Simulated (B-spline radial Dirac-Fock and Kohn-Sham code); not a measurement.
## What relativity does to the binding energies of Am⁴²⁺

System: Am⁴²⁺, configuration [Kr] 4d10 4f7.

Both columns are ΔSCF binding energies of the configuration average from a radial B-spline solver: non-relativistic Hartree-Fock with a point nucleus, and Dirac-Fock with a finite nucleus and the Coulomb interaction alone, averaged over the two j levels with weights 2j+1.

| shell | Hartree-Fock (eV) | Dirac-Fock (eV) | shift (eV) | shift (%) |
| --- | --- | --- | --- | --- |
| 1s | 109708.3 | 127538.6 | +17830.28 | +16.25 |
| 2s | 20691.6 | 25660.5 | +4968.88 | +24.01 |
| 2p | 20069.7 | 21804.2 | +1734.50 | +8.64 |
| 3s | 6546.2 | 7861.1 | +1314.84 | +20.09 |
| 3p | 6244.0 | 6764.5 | +520.53 | +8.34 |
| 3d | 5688.5 | 5681.0 | -7.48 | -0.13 |
| 4s | 2784.0 | 3195.0 | +411.04 | +14.76 |
| 4p | 2640.5 | 2809.4 | +168.89 | +6.40 |
| 4d | 2376.7 | 2388.0 | +11.32 | +0.48 |
| 4f | 2040.1 | 2014.0 | -26.18 | -1.28 |

Relativity binds 1s, 2s, 2p, 3s, 3p, 4s, 4p, 4d more strongly, among those listed most of all 2s in relative terms, and 3d, 4f more weakly, because the contracted s and p shells screen the nucleus better.

Values without a named source are computed, but for edge energies of neutral atoms, which are taken from tables.
